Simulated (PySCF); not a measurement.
Ga2(mu-NH2)2(Cl)4 (Cl4Ga2H4N2), SMILES [NH2][Ga]([Cl])[Cl].[NH2][Ga]([Cl])[Cl] (of the two monomers; the molecule is their bridged dimer), neutral, multiplicity 1.

The structure is a stationary point at B3LYP-D3(BJ)/def2-SVP. The isomer is the one that the SMILES or the coordinates give; other isomers of the formula were not compared. Other conformers were not sampled.

The numbers are results of B3LYP-D3(BJ)/def2-SVP (PySCF 2.14.0), not measurements.

Frequencies are harmonic and unscaled.

| mode | ν (cm⁻¹) | IR (km/mol) | moving atoms (share of kinetic energy) |
|---|---|---|---|
| 1 | 27 | 3.6 | Cl 87 % |
| 2 | 57 | 0.0 | Cl 100 % |
| 3 | 74 | 0.0 | Cl 58 %, Ga 40 % |
| 4 | 90 | 0.0 | Cl 97 % |
| 5 | 117 | 19.7 | Cl 72 %, Ga 23 % |
| 6 | 118 | 19.9 | Cl 55 %, Ga 34 %, N 10 % |
| 7 | 129 | 0.0 | Ga 65 %, Cl 29 % |
| 8 | 167 | 0.0 | N 56 %, H 31 %, Cl 12 % |
| 9 | 190 | 0.2 | N 44 %, H 39 %, Ga 9 %, Cl 8 % |
| 10 | 220 | 0.0 | Ga 61 %, Cl 36 % |
| 11 | 379 | 50.1 | Cl 83 %, Ga 13 % |
| 12 | 402 | 0.0 | Cl 66 %, Ga 30 % |
| 13 | 430 | 0.0 | N 69 %, H 19 %, Ga 12 % |
| 14 | 438 | 0.0 | Cl 59 %, Ga 40 % |
| 15 | 440 | 102.3 | Cl 59 %, Ga 38 % |
| 16 | 470 | 96.1 | N 61 %, H 20 %, Ga 19 % |
| 17 | 513 | 55.5 | N 68 %, Ga 22 %, H 10 % |
| 18 | 578 | 0.0 | H 74 %, N 26 % |
| 19 | 582 | 0.0 | N 82 %, H 11 % |
| 20 | 670 | 135.9 | H 64 %, N 30 % |
| 21 | 819 | 0.0 | H 100 % |
| 22 | 856 | 0.0 | H 98 % |
| 23 | 876 | 0.0 | H 78 %, N 22 % |
| 24 | 894 | 330.3 | H 77 %, N 22 % |
| 25 | 1534 | 99.5 | H 92 %, N 8 % |
| 26 | 1545 | 0.0 | H 93 % |
| 27 | 3490 | 83.7 | H 96 % |
| 28 | 3491 | 0.0 | H 96 % |
| 29 | 3570 | 0.0 | H 92 %, N 8 % |
| 30 | 3570 | 87.5 | H 92 %, N 8 % |
